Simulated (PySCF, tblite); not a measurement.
Isomers of C3H8OSi. All values are computed: GFN2-xTB (tblite) harmonic vibrations without scaling, gas phase. This tight-binding method is rough: wavenumbers can miss measured ones by several per cent, in bad cases by 10 to 20. Modes of hydrogen on silicon can be 10 to 20 % off. One conformer each.

Electronic energies: PBE0/pcSseg-1 single points on the GFN2-xTB geometries (PySCF, gas phase).

```json
{"SMILES": "CCC(=O)[SiH3]", "electronic energy, lowest = 0 (kJ/mol)": "129.1"}
{"SMILES": "O[SiH]1CCC1", "electronic energy, lowest = 0 (kJ/mol)": "0.0"}
{"SMILES": "C=C(C)[SiH2]O", "electronic energy, lowest = 0 (kJ/mol)": "33.2"}
{"SMILES": "CO[C@@H]1C[SiH2]1", "electronic energy, lowest = 0 (kJ/mol)": "250.3"}
{"SMILES": "C=CC[SiH2]O", "electronic energy, lowest = 0 (kJ/mol)": "30.6"}
{"SMILES": "O[SiH2]C1CC1", "electronic energy, lowest = 0 (kJ/mol)": "45.5"}
{"SMILES": "C=C(C)O[SiH3]", "electronic energy, lowest = 0 (kJ/mol)": "74.2"}
```

**Question.** How do GFN2-xTB zero-point energies change the relative energies?

**Answer.** 
```json
{"SMILES": "O[SiH]1CCC1", "ZPE (kJ/mol)": "272.2", "of it from modes above 1550 cm⁻¹": "143.6", "electronic (kJ/mol)": "0.0", "with ZPE, lowest = 0 (kJ/mol)": "0.0", "lowest mode (cm⁻¹)": "79", "rings": "1"}
{"SMILES": "C=CC[SiH2]O", "ZPE (kJ/mol)": "259.2", "of it from modes above 1550 cm⁻¹": "150.5", "electronic (kJ/mol)": "30.6", "with ZPE, lowest = 0 (kJ/mol)": "17.5", "lowest mode (cm⁻¹)": "46", "rings": "0"}
{"SMILES": "C=C(C)[SiH2]O", "ZPE (kJ/mol)": "259.0", "of it from modes above 1550 cm⁻¹": "149.9", "electronic (kJ/mol)": "33.2", "with ZPE, lowest = 0 (kJ/mol)": "19.9", "lowest mode (cm⁻¹)": "49", "rings": "0"}
{"SMILES": "O[SiH2]C1CC1", "ZPE (kJ/mol)": "264.0", "of it from modes above 1550 cm⁻¹": "140.9", "electronic (kJ/mol)": "45.5", "with ZPE, lowest = 0 (kJ/mol)": "37.3", "lowest mode (cm⁻¹)": "25", "rings": "1"}
{"SMILES": "C=C(C)O[SiH3]", "ZPE (kJ/mol)": "255.1", "of it from modes above 1550 cm⁻¹": "143.1", "electronic (kJ/mol)": "74.2", "with ZPE, lowest = 0 (kJ/mol)": "57.0", "lowest mode (cm⁻¹)": "71", "rings": "0"}
{"SMILES": "CCC(=O)[SiH3]", "ZPE (kJ/mol)": "255.9", "of it from modes above 1550 cm⁻¹": "141.3", "electronic (kJ/mol)": "129.1", "with ZPE, lowest = 0 (kJ/mol)": "112.7", "lowest mode (cm⁻¹)": "49", "rings": "0"}
{"SMILES": "CO[C@@H]1C[SiH2]1", "ZPE (kJ/mol)": "261.8", "of it from modes above 1550 cm⁻¹": "135.2", "electronic (kJ/mol)": "250.3", "with ZPE, lowest = 0 (kJ/mol)": "240.0", "lowest mode (cm⁻¹)": "104", "rings": "1"}
```

The zero-point energies span 17.1 kJ/mol, from `C=C(C)O[SiH3]` to `O[SiH]1CCC1`. The order is unchanged.

**Question.** And how do the electronic energies of GFN2-xTB itself compare?

**Answer.** `O[SiH]1CCC1` 47.7; `C=CC[SiH2]O` 59.8; `C=C(C)[SiH2]O` 57.6; `O[SiH2]C1CC1` 42.5; `C=C(C)O[SiH3]` 0.0; `CCC(=O)[SiH3]` 160.5; `CO[C@@H]1C[SiH2]1` 272.6 kJ/mol, lowest = 0. Against the energies above, taken from the same isomer `O[SiH]1CCC1`, the largest difference is 121.9 kJ/mol.

**Question.** What do entropy and thermal enthalpy add at 298.15 K and 1 bar (rigid rotor, harmonic oscillator, one conformer each)?

**Answer.** 
```
           SMILES  point group  symmetry number  S (J/(mol K))  H − H(0) (kJ/mol)  ZPE + H − H(0) − TS (kJ/mol)
      O[SiH]1CCC1           Cs                1          330.4              19.68                         193.4
      C=CC[SiH2]O           C1                1          356.1              22.41                         175.4
    C=C(C)[SiH2]O           C1                1          355.5              22.86                         175.8
     O[SiH2]C1CC1           C1                1          346.4              20.79                         181.5
    C=C(C)O[SiH3]           Cs                1          350.9              22.12                         172.5
    CCC(=O)[SiH3]           C1                1          354.0              22.33                         172.7
CO[C@@H]1C[SiH2]1           C1                1          333.7              20.40                         182.8
```

Wall time of the runs with 13 atoms in the input, where recorded: PBE0/pcSseg-1 NMR shielding in PySCF (7 runs), 11 to 39 s each. They ran on one thread of various Arm Neoverse and Intel Xeon processors (where recorded). The times give a sense of scale. Some hosts were shared, so the times are rough.
